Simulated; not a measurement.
Species: Ts I. Configuration: [Rn] 5f14 6d9 7s2 7p5 7d1 (a chosen configuration; the ground configuration is not known). All-electron calculation, Dirac Kohn-Sham, PBE, spin-unpolarised, spherical densities, finite nucleus; open shells are shared between the two j in proportion to 2j + 1; Fermi nuclear charge, rms radius 6.13 fm (estimated from 0.836 A^(1/3) + 0.57 fm). Program: a radial shooting solver on a logarithmic mesh with Libxc functionals.

Spin-orbit splittings of the eigenvalues, e(l+1/2) - e(l-1/2), with zeta = 2 splitting/(2l+1) and mean radii in bohr:

shell  occ.  splitting (eV)  zeta (eV)  <r> j=l-1/2  <r> j=l+1/2
2p        6           14030       9351      0.02801      0.04237
3p        6            3418       2279      0.09029       0.1159
3d       10           547.8      219.1      0.09851       0.1053
4p        6           988.5      659.0       0.2060       0.2522
4d       10           151.1      60.42       0.2430       0.2548
4f       14           45.09      12.88       0.2337       0.2392
5p        6           292.3      194.9       0.4191       0.5071
5d       10           39.91      15.97       0.5306       0.5554
5f       14           9.156      2.616       0.6195       0.6338
6p        6           68.80      45.87       0.8659        1.076
6d        9           6.488      2.595        1.289        1.369
7p        5           9.272      6.181        2.100        2.836
7d        1          0.1218    0.04872        6.971        7.849

The run behind this took 0.25 s on one thread (processor not recorded).
